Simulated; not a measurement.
Results of a calculation; reference values are marked as such.
I37+, 16 electrons, occupied as [He] 2s2 2p5 3s2 3p5 (not the ground configuration).

Level of theory: scalar-relativistic Kohn-Sham, Wu-Cohen GGA, spin-polarised, spherical densities, point nucleus; open shells are filled with parallel spins first (spin-orbit coupling, left out, can overturn this in heavy ions) (a radial shooting solver on a logarithmic mesh with Libxc functionals).

Energy parts (eV):
| part | energy |
|---|---|
| total | -158613.997 |
| kinetic | 167960.795 |
| electron-nucleus | -345687.859 |
| Hartree | 21969.844 |
| exchange-correlation | -2856.777 |

Orbitals (lengths in bohr, moments of r in powers of bohr):
| orbital | occ. | eigenvalue (eV) | <r> |
|---|---|---|---|
| 1s up | 1 | -35299.10 | 0.02722 |
| 1s down | 1 | -35286.82 | 0.02721 |
| 2s up | 1 | -7260.755 | 0.1152 |
| 2s down | 1 | -7244.182 | 0.1152 |
| 2p up | 3 | -6773.711 | 0.1003 |
| 2p down | 2 | -6753.866 | 0.1004 |
| 3s up | 1 | -2769.935 | 0.2816 |
| 3s down | 1 | -2761.526 | 0.2820 |
| 3p up | 3 | -2614.961 | 0.2730 |
| 3p down | 2 | -2606.057 | 0.2734 |

The highest occupied level is 3p down at -2606.1 eV. The density falls to 0.001 e/bohr^3 at r = 0.81 bohr. Summed over all electrons, <r^2> = 0.7054 bohr^2, which gives a Langevin (diamagnetic) susceptibility term of -0.559 x 10^-6 cm^3/mol. Spin moment in Bohr magnetons: 2.

Run on one thread of a shared host, so times are rough (Arm Neoverse N1): 0.15 s of CPU time, 0.15 s wall, 13 iterations on 2476 mesh points.
